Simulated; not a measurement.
The neptunium ion Np80+, configuration [Ne] 3s2 3p1.

Calculated with a radial shooting solver on a logarithmic mesh with Libxc functionals: non-relativistic Kohn-Sham, PBE, spin-polarised, spherical densities, point nucleus; open shells are filled with parallel spins first (spin-orbit coupling, left out, can overturn this in heavy ions); relativity is left out, which matters for an element this heavy.

Energy parts (hartree):
| part | energy |
|---|---|
| total | -17683.1447 |
| kinetic | 17682.5894 |
| electron-nucleus | -36396.3369 |
| Hartree | 1203.0638 |
| exchange-correlation | -172.4610 |

Orbitals (lengths in bohr, moments of r in powers of bohr; r(max) is where P^2 peaks):
orbital  occ.  eigenvalue (hartree)  <1/r>       <r^4>      <r>   r(max)
1s up       1             -4054.674  92.47   3.129e-07  0.01625  0.01079
1s down     1             -4054.498  92.47   3.128e-07  0.01625  0.01079
2s up       1             -920.4992  22.24  0.00004574  0.06710  0.05799
2s down     1             -920.3472  22.25  0.00004569  0.06709  0.05799
2p up       3             -903.2227  22.23  0.00002809  0.05653  0.04483
2p down     3             -903.0239  22.23  0.00002807  0.05652  0.04484
3s up       1             -389.7695  9.538    0.001091   0.1557   0.1495
3s down     1             -389.0772  9.532    0.001093   0.1558   0.1495
3p up       1             -383.3142  9.494   0.0009044   0.1462   0.1391
3p down     0             -382.6159  9.492   0.0009062   0.1462   0.1391

The highest occupied level is 3p up at -10430.5 eV. The electron density at the nucleus is 5.811e+05 e/bohr^3. Spin moment in Bohr magnetons: 1. Summed over all electrons, <r^2> = 0.1140 bohr^2, which gives a Langevin (diamagnetic) susceptibility term of -0.0903 x 10^-6 cm^3/mol. The spin density at the nucleus is -8.32 e/bohr^3 (1s -14.42, 2s -3.80, 3s 9.90). Virial ratio -V/T = 2.00003. The density falls to 0.001 e/bohr^3 at r = 0.45 bohr. For comparison, the ionisation energy in NIST's Atomic Spectra Database is 11930 eV (theoretical). In exact Kohn-Sham theory the highest level is minus the ionisation energy; the functional's error, spin-orbit coupling or QED terms that a run lacks, the filling of open shells and the uncertainty of a tabulated value can all part the two.

Time and hardware: the run behind this needed 0.09 s on one thread (processor not recorded).
